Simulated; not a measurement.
A set of 12 reactions (redistribution), with CCSD(T)/CBS values in kJ/mol:

```csv
reaction,ΔE
`C[NH][SnH2][CH]=O` + `C[SiH3]` → `[CH3][SnH2][CH]=O` + `CN[SiH3]`,-39.6
`C[SiH](O)[SiH](O)O` + `[SiH3]I` → `C[SiH](O)I` + `O[SiH](O)[SiH3]`,-24.9
`O[SiH2][SiH2]O` + `C=[N][Al]([NH2])[OH]` → `C=N[SiH2][SiH2]O` + `[NH2][Al]([OH])[OH]`,-31.5
`[Br][GaH][Br]` + `C=C[SiH2]O[SiH3]` → `[SiH3][O][GaH][Br]` + `C=C[SiH2]Br`,61.2
`C[SiH](O)[SiH](O)O` + `CC[SiH2]O` → `C[SiH](O)[SiH2]O` + `OCC[SiH2]O`,179.7
`OCC[SiH2]O` + `O[SiH](O)C[SiH](Cl)Cl` → `OCC[SiH2]Cl` + `O[SiH](O)C[SiH](O)Cl`,-16.3
`[OH][GeH]([F])[GeH3]` + `CB(F)[SiH3]` → `C[B](F)[GeH3]` + `[OH][GeH]([F])[SiH3]`,0.2
`C1[SiH2]S1` + `OCOB[SeH]` → `[SeH][SiH]1CS1` + `BOCO`,-5.7
`[F][Ti]([F])([F])[Cl]` + `SC1NBO1` → `[F][Ti]([F])([SH])[Cl]` + `FC1NBO1`,63.6
`NB(O)[TeH]` + `N[Si]O` → `OB(O)[TeH]` + `N[Si]N`,13.2
`[OH][InH][ZnH]` + `[OH][Al]([F])[Cl]` → `[OH][Al]([F])[ZnH]` + `[OH][InH][Cl]`,65.1
`C[O][Ga]([OH])[O]C` + `F[SiH2]S[SiH2]Cl` → `C[O][Ga]([OH])[Cl]` + `CO[SiH2]S[SiH2]F`,-63.3
```

Isolated molecules relaxed with PBE0-D4/def2-TZVP; ΔE leaves out vibrations. CCSD(T)/CBS adds triple-zeta CCSD(T) − MP2 to the extrapolated MP2 energy (def2 sets, frozen cores). This one scheme is used for every species. Functionals use def2-TZVPP. B3LYP here is the variant with VWN-RPA as its local correlation; programs differ in this. def2 core potentials past Kr. For Br, Ga, Ge, I, In, Se, Sn, Te, Ti outer-core shells are correlated without core-valence functions, which leaves a few kJ/mol of doubt a bond. Scalar relativity is left out up to krypton. One conformer a species, not always the lowest.

(1) Give the mean, mean absolute and largest difference (level minus CCSD(T)/CBS, kJ/mol) for: PBE-D4, r2SCAN-D4, B3LYP-D4, ωB97X-V, B2PLYP, PBE, r2SCAN, PBE0, HF/def2-TZVPP, SCS-MP2/def2-TZVPP, CCSD/def2-TZVPP, HF/def2-QZVPP, SCS-MP2/def2-QZVPP, CCSD/CBS(def2). (Estimate.)

The largest T1 diagnostic in the set is 0.025, for `[F][Ti]([F])([SH])[Cl]` (customary mark 0.02).

CCSD(T)/CBS is a level of theory with its own doubt, and the functionals carry their triple-zeta basis error, so these figures describe this set and don't rank the functionals.

Results:

(1) The program gave:
```tsv
level	mean	mean absolute	largest
PBE-D4	-1.3	4.2	-11.5
r2SCAN-D4	-0.4	2.3	-5.3
B3LYP-D4	0.4	2.5	6.5
ωB97X-V	-0.2	3.1	-8.5
B2PLYP	0.4	1.2	3.0
PBE	-1.2	4.3	-11.0
r2SCAN	-0.5	2.2	-5.3
PBE0	-1.2	2.7	-7.9
HF/def2-TZVPP	0.6	5.8	17.9
SCS-MP2/def2-TZVPP	0.6	1.4	3.2
CCSD/def2-TZVPP	0.6	2.0	4.3
HF/def2-QZVPP	0.9	5.7	17.8
SCS-MP2/def2-QZVPP	0.9	1.9	4.1
CCSD/CBS(def2)	0.9	1.6	4.3
```

Wall-clock times of runs on species here (4 to 14 atoms): PBE-D4/def2-TZVPP single point (46 runs), 0.75 to 14 s each on 2 to 4 threads, plus one NVIDIA H100 GPU for 5 of the runs; B3LYP-D4/def2-TZVPP single point (46 runs), 0.9 to 14 s each on 2 to 4 threads, plus one NVIDIA H100 GPU for 5 of the runs; MP2/def2-QZVPP single point (39 runs), 3.5 to 61 s each on 2 to 4 threads, plus one NVIDIA H100 GPU for 7 of the runs; PBE0-D4/def2-TZVP vibrational analysis (31 runs), 18 s to 3.6 min each on 2 to 4 threads, plus one NVIDIA H100 GPU for one of the runs. They ran on various AMD EPYC, Arm Neoverse and Intel Xeon processors (where recorded). Some hosts and some GPUs were shared, and the program was a development build.
